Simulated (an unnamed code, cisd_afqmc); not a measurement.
Species: O, charge 0, triplet.

Total energies in aug-cc-pVQZ-DK, 6 correlated electrons, 1 frozen orbitals. Radicals and triplets start from unrestricted determinants; spin-orbit coupling is neglected. The -DK rows use spin-free X2C. AFQMC is phaseless with a CISD trial state; ± is one standard error, without the phaseless bias. Outlying blocks are dropped, and bars are widened where a walk drifts. Over all cases where full CI ran beside it in this data, AFQMC minus full CI had a median of +0.1 mEh and passed +0.4 mEh in a tenth of the cases.

| method | program | energy (Eh) | minus CCSDT(Q) (mEh) |
|---|---|---|---|
| HF | unnamed code | -74.86985 | 178.14 |
| MP2 | unnamed code | -75.02903 | 18.96 |
| CCSD | unnamed code | -75.04371 | 4.28 |
| CCSD(T) | unnamed code | -75.04758 | 0.41 |
| CCSDT(Q) | unnamed code | -75.04799 | 0.00 |
| AFQMC/CISD | cisd_afqmc | -75.0477 ± 0.0001 | 0.2 ± 0.1 |

The unnamed code is a first-principles code.
